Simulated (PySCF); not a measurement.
## TDDFT excited states: C4H12O4Ti

Species: Ti(OMe)4, C₄H₁₂O₄Ti (singlet state).
SMILES: `C[O][Ti]([O]C)([O]C)[O]C`

The calculation used TDDFT wB97X-D/def2-SVPD, vertical, gas phase, core orbitals frozen in the response (PySCF 2.14.0, density-fitted response routines). Isolated species at its PBE0-D3(BJ)/def2-SVP geometry, gas phase. Note that the optimisation stopped short of convergence; the values belong to its last geometry.

```tsv
state	E (eV)	λ (nm)	ν̃ (cm⁻¹)	f	main configurations (H = HOMO, L = LUMO)
S1	5.39	230.1	43450	0.0010	H→L (94%)
S2	5.46	227.1	44040	0.0031	H-1→L (79%)
S3	5.71	217.3	46020	0.0067	H-2→L (35%), H-2→L+1 (30%), H-1→L+1 (23%)
S4	5.79	214.0	46730	0.017	H-2→L (45%), H-1→L+1 (24%), H-2→L+1 (12%)
S5	5.83	212.5	47060	0.025	H→L+1 (66%), H-1→L+1 (8%), H-4→L (8%)
S6	5.86	211.7	47240	0.014	H-2→L+1 (48%), H-1→L+1 (24%)
S7	6.17	201.0	49760	0.0009	H-5→L (32%), H→L+4 (18%), H-1→L+3 (13%)
S8	6.21	199.7	50070	0.0013	H→L+3 (43%), H-1→L+3 (9%)
S9	6.25	198.3	50420	0.0056	H-4→L (34%), H-4→L+1 (19%), H→L+3 (8%)
S10	6.29	197.1	50730	0.0041	H-3→L+1 (32%), H-3→L (18%), H-4→L+1 (13%)
S11	6.35	195.2	51230	0.0020	H-1→L+4 (33%), H→L+3 (16%)
S12	6.39	194.1	51510	0.011	H-3→L (36%), H-3→L+1 (19%)
S13	6.43	192.8	51870	0.0091	H-1→L+3 (32%), H-4→L (18%), H-5→L (12%)
S14	6.47	191.7	52160	0.0076	H-2→L+3 (34%), H-5→L (17%), H-4→L+1 (14%)
S15	6.50	190.8	52420	0.0094	H→L+4 (41%), H-5→L (11%)
```

Triplets (Tamm–Dancoff): T1 5.24 eV, H-1→L (82%); T2 5.25 eV, H→L (76%), H→L+1 (13%); T3 5.33 eV, H-2→L (82%); T4 5.38 eV, H→L+1 (73%), H→L (15%).

The lowest singlet comes at 230 nm (520 kJ/mol) in the ultraviolet; it is very weak; its leading configuration is HOMO→LUMO (94%). The strongest level in the table is S5 at 5.83 eV (213 nm, f = 0.025). For S1 the Löwdin share of titanium is at most 9% in HOMO and 74% in LUMO (ligand-to-metal charge transfer by this measure); for S5 the Löwdin share of titanium is at most 9% in HOMO and 74% in LUMO+1. The listed states span 1.11 eV, and the widest gap between neighbours is 0.31 eV (S6 to S7). Weighted by f, the mean energy of these states is 6.05 eV. The oscillator strengths of these states sum to 0.119; summed over the whole spectrum of an exact calculation they would give the number of electrons, 90 (Thomas–Reiche–Kuhn). Singlets were solved by full linear response, triplets in the Tamm–Dancoff approximation.

On 2 threads, Intel Xeon Platinum 8259CL at 2.50 GHz (x86_64), shared host with 96 logical CPUs at a one-minute load of 19, this took 1.7 min wall, 3.8 min CPU (grids of density and orbitals included) and 2.0 GiB of memory at its peak.
